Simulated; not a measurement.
The numbers below are computed, except where a source is named.
Ionisation ladder of rubidium, from Rb IX to Rb XV. Each ion is in the ground configuration listed by NIST, and IE = E(next ion) - E(this ion). Code: a radial shooting solver on a logarithmic mesh with Libxc functionals. Model: scalar-relativistic Kohn-Sham, LDA (Slater exchange, Perdew-Wang correlation), spin-polarised, spherical densities, finite nucleus; open shells are filled with parallel spins first (spin-orbit coupling, left out, can overturn this in heavy ions); Fermi nuclear charge, rms radius 4.2036 fm.

| species | configuration | IE, Delta-SCF (eV) | -e(HOMO) (eV) | HOMO | IE, NIST (eV) | kind | error (eV) |
|---|---|---|---|---|---|---|---|
| Rb IX | [Ar] 3d10 4s1 | 152.52 | 144.42 | 4s up | 150.63 | exp. | +1.9 |
| Rb X | [Ar] 3d10 | 277.30 | 258.08 | 3d | 277.1 | exp. | +0.2 |
| Rb XI | [Ar] 3d9 | 316.94 | 296.90 | 3d down | 313 | theory | +3.8 |
| Rb XII | [Ar] 3d8 | 358.17 | 337.36 | 3d down | 356 | theory | +2.2 |
| Rb XIII | [Ar] 3d7 | 400.90 | 379.37 | 3d down | 400 | theory | +0.9 |
| Rb XIV | [Ar] 3d6 | 445.02 | 422.82 | 3d down | 443 | theory | +2.0 |
| Rb XV | [Ar] 3d5 | 503.69 | 479.97 | 3d up | 502 | theory | +1.7 |

Reference values: NIST Atomic Spectra Database (exp. = measured, semi-emp. = semi-empirical, theory = theoretical value adopted there). Errors are taken from the NIST values before rounding. The ionisation energy per charge of the ion left behind rises most, in proportion, at Rb X ([Ar] 3d10), from 16.946 to 27.730 eV. Open shells are spherical and high-spin; term and fine-structure splittings are not resolved.

Time and hardware: 8 timed runs behind this needed 0.14 to 4.7 s of wall time each (median 0.15 s), on one thread (processor not recorded).
